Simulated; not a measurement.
Nudged elastic band run: FGe₂H₅

The input (input.yaml):

```yaml
crystal:
  periodic: [false, false, false]
  atoms:
    - { symbol: Ge, position_ang: [0.232821, 0.079452, 0.192282] }
    - { symbol: H, position_ang: [-0.136216, -0.267816, 1.652043] }
    - { symbol: H, position_ang: [1.762644, 0.238122, 0.0431] }
    - { symbol: Ge, position_ang: [-1.041541, 1.951568, -0.724132] }
    - { symbol: H, position_ang: [-2.551305, 1.667874, -0.605518] }
    - { symbol: H, position_ang: [-0.704857, 3.23358, 0.067677] }
    - { symbol: H, position_ang: [-0.674965, 2.164619, -2.205377] }
    - { symbol: F, position_ang: [-0.195181, -1.337198, -0.758475] }
basis:
  gaussian: { orbitals: def2-SVP }
hamiltonian:
  xc: b3lyp
neb:
  order_check: false
  images: 5
  f_tol: 0.05
  max_iterations: 60
  final_atoms:
    - { symbol: Ge, position_ang: [-0.90316687, -0.3302224, 0.64486092] }
    - { symbol: H, position_ang: [1.63518595, -0.00906227, 0.98878445] }
    - { symbol: H, position_ang: [1.63179233, 0.49319252, 0.41112227] }
    - { symbol: Ge, position_ang: [-1.15025863, 1.86371296, -0.65841803] }
    - { symbol: H, position_ang: [-2.58487954, 1.89318994, -1.25263847] }
    - { symbol: H, position_ang: [-1.002928, 3.14319852, 0.20741269] }
    - { symbol: H, position_ang: [-0.17377365, 1.98902167, -1.85477601] }
    - { symbol: F, position_ang: [-0.76057159, -1.31282994, -0.82474783] }
  initial_path:
    images:
      - { positions_ang: [[0.232821, 0.079452, 0.192282], [-0.136216, -0.267816, 1.652043], [1.762644, 0.238122, 0.0431], [-1.041541, 1.951568, -0.724132], [-2.551305, 1.667874, -0.605518], [-0.704857, 3.23358, 0.067677], [-0.674965, 2.164619, -2.205377], [-0.195181, -1.337198, -0.758475]] }
      - { positions_ang: [[0.15323941, 0.05272317, 0.13013263], [0.27266096, -0.17702778, 1.55794732], [1.72894321, 0.15484947, 0.20771192], [-1.07012718, 1.95429845, -0.74972465], [-2.56942872, 1.65099705, -0.7758277], [-0.82795505, 3.17850741, 0.13879632], [-0.59258714, 2.26392172, -2.16675141], [-0.40334549, -1.3480685, -0.68068443]] }
      - { positions_ang: [[0.07365782, 0.02599434, 0.06798326], [0.68153792, -0.08623955, 1.46385163], [1.69524243, 0.07157695, 0.37232383], [-1.09871336, 1.9570289, -0.77531729], [-2.58755245, 1.6341201, -0.9461374], [-0.9510531, 3.12343482, 0.20991564], [-0.51020928, 2.36322445, -2.12812583], [-0.61150998, -1.35893901, -0.60289385]] }
      - { positions_ang: [[-0.00592378, -0.0007345, 0.00583389], [1.09041488, 0.00454867, 1.36975595], [1.66154164, -0.01169558, 0.53693575], [-1.12729954, 1.95975936, -0.80090994], [-2.60567617, 1.61724316, -1.1164471], [-1.07415115, 3.06836224, 0.28103496], [-0.42783142, 2.46252717, -2.08950024], [-0.81967446, -1.36980951, -0.52510328]] }
      - { positions_ang: [[-0.30500481, -0.1105638, 0.2188429], [1.27200524, 1.169e-05, 1.24276545], [1.65162521, 0.15660045, 0.49499793], [-1.13495257, 1.92774389, -0.75341263], [-2.59874396, 1.70922542, -1.16184422], [-1.0504101, 3.09330766, 0.2564942], [-0.3431455, 2.304692, -2.01125883], [-0.79997351, -1.35081632, -0.6249848]] }
      - { positions_ang: [[-0.60408584, -0.2203931, 0.43185191], [1.45359559, -0.00452529, 1.11577495], [1.64170877, 0.32489648, 0.4530601], [-1.1426056, 1.89572842, -0.70591533], [-2.59181175, 1.80120768, -1.20724135], [-1.02666905, 3.11825309, 0.23195344], [-0.25845957, 2.14685684, -1.93301742], [-0.78027255, -1.33182313, -0.72486631]] }
      - { positions_ang: [[-0.90316687, -0.3302224, 0.64486092], [1.63518595, -0.00906227, 0.98878445], [1.63179233, 0.49319252, 0.41112227], [-1.15025863, 1.86371296, -0.65841803], [-2.58487954, 1.89318994, -1.25263847], [-1.002928, 3.14319852, 0.20741269], [-0.17377365, 1.98902167, -1.85477601], [-0.76057159, -1.31282994, -0.82474783]] }
```

Command:

```bash
$ dft run input.yaml --threads 2 --pin off --max-ram 3072MiB --backend cpu --events-out ev --progress --plain --runs-dir out
```

Output, in part (warnings, iteration lines, the closing report on the highest movable image, with atoms numbered from 0):

```
NEB end point (image 0): max|allowed force component| = 1.441e-2 eV/Å (the criterion of neb.relax_end_points is 1.000e-2)
NEB end point (image 6): max|allowed force component| = 1.890e-2 eV/Å (the criterion of neb.relax_end_points is 1.000e-2)
NEB iter   1: max|band force component| = 6.431e0 eV/Å  barrier→ = 3.9527 eV  barrier← = 2.7705 eV  Δτ_max = 0.2000 Å  (178 SCF iters)
NEB iter   2: max|band force component| = 3.237e0 eV/Å  barrier→ = 2.9328 eV  barrier← = 1.7507 eV  Δτ_max = 0.2000 Å  (144 SCF iters)
NEB iter   3: max|band force component| = 2.317e0 eV/Å  barrier→ = 2.3259 eV  barrier← = 1.1438 eV  Δτ_max = 0.1978 Å  (141 SCF iters)
NEB iter   4: max|band force component| = 1.129e0 eV/Å  barrier→ = 2.3030 eV  barrier← = 1.1209 eV  Δτ_max = 0.1424 Å  (137 SCF iters)
NEB iter   5: max|band force component| = 1.328e0 eV/Å  barrier→ = 1.9730 eV  barrier← = 0.7909 eV  CI = image 3  Δτ_max = 0.1986 Å  (135 SCF iters)
NEB iter   6: max|band force component| = 8.044e-1 eV/Å  barrier→ = 2.1703 eV  barrier← = 0.9881 eV  CI = image 3  Δτ_max = 0.1978 Å  (138 SCF iters)
NEB iter   7: max|band force component| = 3.384e-1 eV/Å  barrier→ = 2.2028 eV  barrier← = 1.0207 eV  CI = image 3  Δτ_max = 0.1986 Å  (134 SCF iters)
NEB iter   8: max|band force component| = 3.722e-1 eV/Å  barrier→ = 2.1596 eV  barrier← = 0.9775 eV  CI = image 3  Δτ_max = 0.1999 Å  (128 SCF iters)
NEB iter   9: max|band force component| = 4.698e-1 eV/Å  barrier→ = 2.0875 eV  barrier← = 0.9054 eV  CI = image 3  Δτ_max = 0.2000 Å  (128 SCF iters)
NEB iter  10: max|band force component| = 6.327e-1 eV/Å  barrier→ = 1.9728 eV  barrier← = 0.7907 eV  CI = image 3  Δτ_max = 0.2000 Å  (129 SCF iters)
NEB iter  11: max|band force component| = 8.617e-1 eV/Å  barrier→ = 1.8512 eV  barrier← = 0.6691 eV  CI = image 3  Δτ_max = 0.1982 Å  (132 SCF iters)
NEB iter  12: max|band force component| = 7.553e-1 eV/Å  barrier→ = 1.8742 eV  barrier← = 0.6920 eV  CI = image 3  Δτ_max = 0.2000 Å  (131 SCF iters)
NEB iter  13: max|band force component| = 1.430e0 eV/Å  barrier→ = 1.8920 eV  barrier← = 0.7099 eV  CI = image 3  Δτ_max = 0.1003 Å  (130 SCF iters)
NEB iter  14: max|band force component| = 1.684e0 eV/Å  barrier→ = 1.8176 eV  barrier← = 0.6355 eV  CI = image 3  Δτ_max = 0.2000 Å  (134 SCF iters)
NEB iter  15: max|band force component| = 1.426e0 eV/Å  barrier→ = 1.7787 eV  barrier← = 0.5966 eV  CI = image 3  Δτ_max = 0.2000 Å  (136 SCF iters)
NEB iter  16: max|band force component| = 1.694e0 eV/Å  barrier→ = 2.1784 eV  barrier← = 0.9963 eV  CI = image 3  Δτ_max = 0.1988 Å  (138 SCF iters)
NEB iter  17: max|band force component| = 1.233e0 eV/Å  barrier→ = 2.0146 eV  barrier← = 0.8325 eV  CI = image 3  Δτ_max = 0.1938 Å  (132 SCF iters)
NEB iter  18: max|band force component| = 1.064e0 eV/Å  barrier→ = 2.0639 eV  barrier← = 0.8818 eV  CI = image 3  Δτ_max = 0.1457 Å  (134 SCF iters)
NEB iter  19: max|band force component| = 2.057e-1 eV/Å  barrier→ = 1.9452 eV  barrier← = 0.7631 eV  CI = image 3  Δτ_max = 0.1983 Å  (135 SCF iters)
NEB iter  20: max|band force component| = 3.635e-1 eV/Å  barrier→ = 1.9390 eV  barrier← = 0.7568 eV  CI = image 3  Δτ_max = 0.1001 Å  (135 SCF iters)
NEB iter  21: max|band force component| = 3.310e-1 eV/Å  barrier→ = 1.9375 eV  barrier← = 0.7554 eV  CI = image 3  Δτ_max = 0.1008 Å  (129 SCF iters)
NEB iter  22: max|band force component| = 3.543e-1 eV/Å  barrier→ = 1.9366 eV  barrier← = 0.7545 eV  CI = image 3  Δτ_max = 0.2000 Å  (128 SCF iters)
NEB iter  23: max|band force component| = 5.533e-1 eV/Å  barrier→ = 1.9362 eV  barrier← = 0.7541 eV  CI = image 3  Δτ_max = 0.1000 Å  (132 SCF iters)
NEB iter  24: max|band force component| = 4.196e-1 eV/Å  barrier→ = 1.9359 eV  barrier← = 0.7538 eV  CI = image 3  Δτ_max = 0.1988 Å  (131 SCF iters)
NEB iter  25: max|band force component| = 3.497e-1 eV/Å  barrier→ = 1.9357 eV  barrier← = 0.7536 eV  CI = image 3  Δτ_max = 0.2000 Å  (135 SCF iters)
NEB iter  26: max|band force component| = 3.295e-1 eV/Å  barrier→ = 1.9357 eV  barrier← = 0.7536 eV  CI = image 3  Δτ_max = 0.1650 Å  (126 SCF iters)
NEB iter  27: max|band force component| = 1.568e-1 eV/Å  barrier→ = 1.9357 eV  barrier← = 0.7536 eV  CI = image 3  Δτ_max = 0.1435 Å  (113 SCF iters)
NEB iter  28: max|band force component| = 1.184e-1 eV/Å  barrier→ = 1.9357 eV  barrier← = 0.7536 eV  CI = image 3  Δτ_max = 0.0665 Å  (111 SCF iters)
NEB iter  29: max|band force component| = 6.189e-2 eV/Å  barrier→ = 1.9357 eV  barrier← = 0.7536 eV  CI = image 3  Δτ_max = 0.0737 Å  (107 SCF iters)
NEB iter  30: max|band force component| = 4.406e-2 eV/Å  barrier→ = 1.9357 eV  barrier← = 0.7536 eV  CI = image 3  Δτ_max = 0.0000 Å  (231 SCF iters)
Total energy: -115819.86418612 eV, -4256.3015033165 hartree
Atom 0 at    -0.391729    -0.219047     0.517387 Å, force     0.000545    -0.001988    -0.003641 eV/Å
Atom 1 at     0.856141    -0.235753     1.454121 Å, force     0.000383     0.000070     0.000494 eV/Å
Atom 2 at     0.680093     0.906048    -0.287234 Å, force    -0.000192    -0.000469     0.000289 eV/Å
Atom 3 at    -0.944684     1.902770    -0.716654 Å, force     0.000492    -0.000181    -0.000806 eV/Å
Atom 4 at    -2.473912     1.800494    -0.948688 Å, force     0.000090    -0.000236     0.000065 eV/Å
Atom 5 at    -0.623059     2.988008     0.323785 Å, force     0.000031    -0.000092    -0.000116 eV/Å
Atom 6 at    -0.281234     2.156675    -2.083862 Å, force    -0.000521    -0.000150     0.001253 eV/Å
Atom 7 at    -0.130216    -1.568994    -0.597255 Å, force    -0.000827     0.003046     0.002460 eV/Å
Dipole moment:    -0.135492     0.525139     0.130536 e Å
```

The run converged. A vibrational analysis at the climbing image gives one clearly imaginary mode, 537i cm⁻¹: a first-order saddle point. The orbitals stay closed-shell, which can raise the energy where a bond breaks towards radicals; this wasn't checked here.

Final band (atoms are numbered from 1 in the order of the input):

```
image  path coordinate (Å)  energy (kcal/mol)  Ge1–H2 (Å)  Ge1–H3 (Å)  H2–H3 (Å)
    0                 0.00                0.0        1.55        1.55       2.54
    1                 0.78                2.2        1.54        1.54       2.51
    2                 1.56               19.1        1.53        1.54       2.32
    3                 2.34               44.6        1.56        1.75       2.09
    4                 5.61               27.6        1.62        3.43       3.52
    5                 8.88               27.7        2.44        2.50       0.77
    6                12.16               27.3        2.58        2.68       0.77
```

Time of the run: 5.4 min on 2 threads of Arm Neoverse V2 (shared host), peak memory 0.25 GiB.
